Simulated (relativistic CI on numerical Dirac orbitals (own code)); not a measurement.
# Ts LXXIII: computed level list

Computed by Dirac-Coulomb-Breit CI, KLI orbitals optimised for each configuration, QED by a radiative potential, unscaled Slater integrals (own radial code, finite nucleus).

Configuration list (outside the closed core [Ar] 3d10): 4s²4p⁶4d⁹, 4s²4p⁶4d⁸4f, 4s²4p⁵4d¹⁰, 4s²4p⁵4d⁹4f, 4s4p⁶4d¹⁰, 4s²4p⁶4d⁸5s, 4s4p⁶4d⁹4f, 4s²4p⁶4d⁷4f5s, 4s²4p⁶4d⁸5p, 4s²4p⁶4d⁸5d, 4s²4p⁵4d⁹5s, 4s²4p⁶4d⁷5s², 4s²4p⁶4d⁶4f5s², 4s²4p⁵4d⁷4f5s², 4s4p⁶4d⁷4f5s². Double excitations out of closed p, d and f shells are left out; levels of such configurations are missing from the list, as are those of other unlisted configurations, and high levels can miss mixing partners.

The lowest level is 4s²4p⁶4d⁹ ²D5/2, with 100 % of that term; Hund's rules for 4s²4p⁶4d⁹ give ²D with J = 5/2, in agreement.

```csv
No.,Configuration,Term,J,E (10³ cm⁻¹),%,Landé g,Lifetime (s)
1,4s²4p⁶4d⁹,²D,5/2,0.0,100,1.186,
2,4s²4p⁶4d⁹,²D,3/2,1522.9,100,0.784,1.78e-08
3,4s²4p⁶4d⁸4f,²F°,5/2,3222.4,29,1.131,3.13e-10
4,4s²4p⁶4d⁸4f,⁴P°,3/2,3249.5,35,1.482,2.71e-11
5,4s²4p⁶4d⁸4f,⁴F°,7/2,3261.2,35,1.116,7.00e-11
6,4s²4p⁶4d⁸4f,²I°,13/2,3280.1,46,1.056,
7,4s²4p⁶4d⁸4f,⁴G°,9/2,3302.1,31,1.078,5.81e-04
8,4s²4p⁶4d⁸4f,²F°,5/2,3314.1,38,1.068,2.26e-10
9,4s²4p⁶4d⁸4f,⁴H°,11/2,3322.5,34,1.078,1.59e-03
10,4s²4p⁶4d⁸4f,²G°,7/2,3359.2,34,1.052,2.58e-08
11,4s²4p⁶4d⁸4f,²D°,3/2,3370.0,47,0.899,3.76e-10
12,4s²4p⁶4d⁸4f,²H°,9/2,3396.3,37,1.022,2.89e-04
13,4s²4p⁶4d⁸4f,²P°,1/2,3404.9,50,0.397,1.48e-06
14,4s²4p⁶4d⁸4f,²F°,5/2,3515.8,56,0.870,2.90e-09
15,4s²4p⁶4d⁸4f,⁴I°,15/2,3732.1,82,1.162,9.16e-07
16,4s²4p⁶4d⁸4f,²P°,1/2,3742.6,46,1.300,3.63e-09
17,4s²4p⁶4d⁸4f,²G°,9/2,3748.2,54,1.155,4.89e-07
18,4s²4p⁶4d⁸4f,⁴H°,13/2,3770.5,67,1.165,8.71e-07
19,4s²4p⁶4d⁸4f,²F°,7/2,3802.7,50,1.151,1.62e-09
20,4s²4p⁶4d⁸4f,²H°,11/2,3804.7,47,1.154,7.14e-07
21,4s²4p⁶4d⁸4f,²P°,3/2,3858.4,40,1.177,2.84e-12
22,4s²4p⁶4d⁸4f,²G°,9/2,3867.9,47,1.153,6.42e-07
23,4s²4p⁶4d⁸4f,²D°,5/2,3899.2,49,1.130,4.21e-10
24,4s²4p⁶4d⁸4f,⁴G°,11/2,3903.4,50,1.155,6.10e-07
25,4s²4p⁶4d⁸4f,²D°,3/2,3943.6,38,1.161,2.66e-12
26,4s²4p⁶4d⁸4f,²F°,7/2,4013.3,54,1.137,1.66e-10
27,4s²4p⁶4d⁸4f,²D°,5/2,4050.4,29,1.143,4.03e-13
28,4s²4p⁶4d⁸4f,²F°,7/2,4056.9,34,1.108,3.93e-13
29,4s²4p⁵4d¹⁰,²P°,3/2,4499.8,70,1.334,8.84e-13
30,4s²4p⁶4d⁸4f,⁴F°,3/2,4711.8,73,0.570,8.37e-11
31,4s²4p⁶4d⁸4f,⁴D°,1/2,4756.0,41,1.326,6.43e-11
32,4s²4p⁶4d⁸4f,⁴G°,5/2,4762.6,40,0.832,3.88e-11
33,4s²4p⁶4d⁸4f,⁴I°,11/2,4778.3,61,0.959,1.37e-08
34,4s²4p⁶4d⁸4f,⁴H°,9/2,4791.7,48,0.988,1.37e-08
35,4s²4p⁶4d⁸4f,⁴F°,3/2,4795.9,30,0.981,4.71e-11
36,4s²4p⁶4d⁸4f,⁴H°,7/2,4799.3,36,0.888,5.42e-11
37,4s²4p⁶4d⁸4f,²K°,13/2,4812.5,76,0.957,5.47e-08
38,4s²4p⁶4d⁸4f,²G°,9/2,4840.4,30,0.973,2.58e-08
39,4s²4p⁶4d⁸4f,²F°,5/2,4857.9,32,1.025,1.30e-09
40,4s²4p⁶4d⁸4f,²F°,7/2,4884.0,40,1.046,2.27e-11
41,4s²4p⁶4d⁸4f,⁴D°,1/2,4887.0,59,0.517,8.76e-10
42,4s²4p⁶4d⁸4f,⁴D°,3/2,4932.1,48,0.945,4.13e-11
43,4s²4p⁶4d⁸4f,²I°,11/2,4947.5,67,0.970,4.64e-08
44,4s²4p⁶4d⁸4f,⁴G°,5/2,4948.1,37,0.983,2.45e-11
45,4s²4p⁶4d⁸4f,⁴G°,7/2,4956.9,48,0.975,3.15e-11
46,4s²4p⁶4d⁸4f,²H°,9/2,4979.0,53,0.981,4.06e-08
47,4s²4p⁶4d⁸4f,⁴F°,9/2,5224.2,55,1.229,1.82e-08
48,4s²4p⁶4d⁸4f,²F°,7/2,5242.2,75,1.107,6.87e-14
49,4s²4p⁶4d⁸4f,²D°,5/2,5246.5,68,1.223,7.66e-14
50,4s²4p⁶4d⁸4f,⁴P°,1/2,5246.9,31,1.487,1.18e-10
51,4s²4p⁶4d⁸4f,⁴I°,13/2,5253.1,60,1.105,1.28e-08
52,4s²4p⁶4d⁸4f,²G°,7/2,5263.1,41,1.072,1.46e-09
53,4s²4p⁶4d⁸4f,²D°,3/2,5268.0,33,1.169,4.37e-12
54,4s²4p⁶4d⁸4f,⁴H°,11/2,5279.4,48,1.138,1.38e-08
55,4s²4p⁶4d⁸4f,²F°,5/2,5290.1,27,1.191,7.94e-13
56,4s²4p⁶4d⁸4f,²K°,15/2,5290.3,82,1.078,4.95e-08
57,4s²4p⁶4d⁸4f,²F°,7/2,5311.3,39,1.117,5.57e-11
58,4s²4p⁶4d⁸4f,²F°,5/2,5330.8,53,0.994,7.89e-12
59,4s²4p⁶4d⁸4f,⁴G°,11/2,5333.8,37,1.090,2.16e-08
60,4s²4p⁶4d⁸4f,²P°,3/2,5336.2,56,1.259,5.02e-14
61,4s²4p⁶4d⁸4f,²H°,9/2,5338.5,37,1.065,1.60e-08
62,4s²4p⁶4d⁸4f,²D°,3/2,5392.3,44,1.252,7.88e-12
63,4s²4p⁶4d⁸4f,²I°,13/2,5416.5,82,1.074,4.49e-08
64,4s²4p⁶4d⁸4f,⁴G°,9/2,5417.5,53,1.153,1.75e-08
65,4s²4p⁶4d⁸4f,⁴D°,7/2,5426.4,51,1.203,1.92e-10
66,4s²4p⁶4d⁸4f,²D°,5/2,5439.2,45,1.155,3.99e-11
67,4s²4p⁶4d⁸4f,²G°,9/2,5441.5,66,1.055,4.30e-08
68,4s²4p⁶4d⁸4f,²F°,7/2,5443.2,40,1.047,3.09e-10
69,4s²4p⁶4d⁸4f,²H°,11/2,5448.4,67,1.087,3.99e-08
70,4s²4p⁶4d⁸4f,²F°,5/2,5584.8,45,0.843,3.60e-13
```

Energies count from the lowest computed level; ° marks odd parity; lifetimes are radiative, by E1, M1, E2, M2, E3 decay to levels of this space only; some are left blank where a channel outside the calculation adds to the decay or the decay crosses a small, uncertain gap.

The mean weight of the leading LS term, summed over parents, in these 70 levels is 50 %, and that of the leading jj configuration (from the same eigenvectors) 97 %, so jj coupling describes them better and the LS labels are nominal.

At this charge energies of transitions that change n are usually good to better than 1 %, and those within a shell (Δn = 0) to a few per cent.

LS names give the leading component of a level, which can be under half, so a name can repeat, a term be missing and a line seem to break the LS rules.

The run behind this took 2 s on one thread of Intel Xeon Platinum 8375C (Ice Lake). The host was shared with other jobs.
